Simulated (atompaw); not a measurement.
## Building the PAW (atompaw) potential for Ag (Z = 47) (LDA (PW92), scalar-relativistic).

atompaw 4.2.0.5 was run on this input:

```
Ag 47
LDA-PW scalarrelativistic loggrid 1500 logderivrange -9 5 351
5 5 4 0 0 0
5 0 1
5 1 0
0 0 0
c
c
c
v
v
c
c
v
v
c
v
2
1.75 1.60 1.55 1.65
n
n
y
4
n
custom rrkj gramschmidtortho sinc
bessel
1.05
1.75
1.20
1.75
1.75
1.75
PWSCFOUT
UPFDX 0.0125d0 UPFXMIN -7.d0 UPFZMESH 47.d0
END
```

Command:

```bash
atompaw < Ag.input > Ag.log
```

The program printed (summary file):

```
Completed calculations for Ag (AE)

 Exchange-correlation type: LDA, Perdew-Wang correlation

 Radial integration grid is logarithmic
 r0 =   1.8425370E-04 h =   8.6599239E-03   n =      1500 rmax =   8.0000000E+01

 Scalar relativistic calculation

 AEatom converged in  32 iterations
   nz     =  47.00
   delta  =       2.923264802624E-16

 All Electron Orbital energies:
  n  l      occupancy      energy
  1  0      2.0000000E+00 -1.8594410E+03
  2  0      2.0000000E+00 -2.7384359E+02
  3  0      2.0000000E+00 -5.0167712E+01
  4  0      2.0000000E+00 -6.9880738E+00
  5  0      1.0000000E+00 -3.4639376E-01
  2  1      6.0000000E+00 -2.4579245E+02
  3  1      6.0000000E+00 -4.0954077E+01
  4  1      6.0000000E+00 -4.3120074E+00
  5  1      0.0000000E+00 -6.1926560E-02
  3  2      1.0000000E+01 -2.6377959E+01
  4  2      1.0000000E+01 -5.6316025E-01

 Total energy
   Total                    :   -10622.26885008360478

 ---
 Completed calculations for Ag (SC)

 Exchange-correlation type: LDA, Perdew-Wang correlation

 Radial integration grid is logarithmic
 r0 =   1.8425370E-04 h =   8.6599239E-03   n =      1500 rmax =   8.0000000E+01

 Scalar relativistic calculation

 SCatom converged in   2 iterations
   nz     =  47.00
   delta  =       5.027129418151E-17

 Valence Electron Orbital energies:
  n  l      occupancy      energy
   4  0      2.0000000E+00 -6.9880738E+00
   5  0      1.0000000E+00 -3.4639376E-01
   4  1      6.0000000E+00 -4.3120074E+00
   5  1      0.0000000E+00 -6.1926560E-02
   4  2      1.0000000E+01 -5.6316025E-01

 Total energy
   Total                    :   -10622.26885008174759
   Valence                  :     -547.30553327669008

 PAW parameters:
       lmax =            2
         rc =    1.7557525566507175
        irc =         1059
   rc_shape =    1.6100880071785260
    rc_vloc =    1.5552636970068303
    rc_core =    1.6524706749619704
   Vloc: truncated form - Vps(r)=A.sin(qr)/r for r<rc
   Projector type: RRKJ pseudization + Gram-Schmidt ortho.
   Sinc^2 compensation charge shape zeroed at   1.6101E+00

 Number of basis functions     6
 No.   n  nodes  l      Energy         Cp coeff         Occ
  1    4    3    0   -0.6988074E+01  0.1000000E+01  0.2000000E+01
  2    5    4    0   -0.3463938E+00  0.3833613E+01  0.1000000E+01
  3    4    2    1   -0.4312007E+01  0.1000000E+01  0.6000000E+01
  4    5    3    1   -0.6192656E-01  0.3204124E+00  0.0000000E+00
  5    4    1    2   -0.5631602E+00  0.1000000E+01  0.1000000E+02
  6  999    2    2    0.4000000E+01  0.7098735E+00  0.0000000E+00

 Eigenvalues of overlap operator (in the basis of projectors):
    1        2.99581772E-02
    2        8.65962151E-02
    3        2.37705156E-01
    4        2.61823005E+00
    5        1.86712319E+01
    6        4.57714200E+01

 Orbital leakage outside PAW augmentation regions
   orb  is_core?  %out_of_sphere
   1 0    T           0.00
   2 0    T           0.00
   3 0    T           0.00
   4 0    F           1.42
   5 0    F          90.77
   2 1    T           0.00
   3 1    T           0.00
   4 1    F           3.72
   5 1    F          98.01
   3 2    T           0.00
   4 2    F          24.53

 Summary of PAW energies
   Total valence energy     :   -547.30560015825336
   Smooth energy            :    151.42581443368880
   One center               :   -698.73141459194210
   Smooth kinetic           :     98.54977607100648
   Vloc energy              :     52.02957016691261
   Smooth exch-corr         :    -29.00918452002349
   One-center xc            :   -259.24417313913295
```

The run took about 4.3 s on one core of a shared server CPU.
